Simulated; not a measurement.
Level of theory: PBE-D3(BJ)/def2-SVP run with an electronic-structure code. Isolated molecules, 0 K electronic values unless said otherwise. One relaxed conformer stands for a flexible species; it need not be the lowest.  In the def2 sets, heavy atoms carry core potentials.

Reference species: football cage [(HSn)11(isopropylSn)O14(OH)6]2+, six-coordinate site (charge +2, multiplicity 1).

```json
{
  "HOMO": "-11.29 eV",
  "HOMO–LUMO gap": "3.10 eV"
}
```

Changed species: football cage [(HSn)11(methylSn)O14(OH)6]2+, six-coordinate site (Y = methyl; the reference has Y = isopropyl).

Problem. Predict the effect on the HOMO and HOMO–LUMO gap.

Solution. the HOMO drops by 0.63 eV, to -11.92 eV; the HOMO–LUMO gap goes up by 0.58 eV, to 3.68 eV.
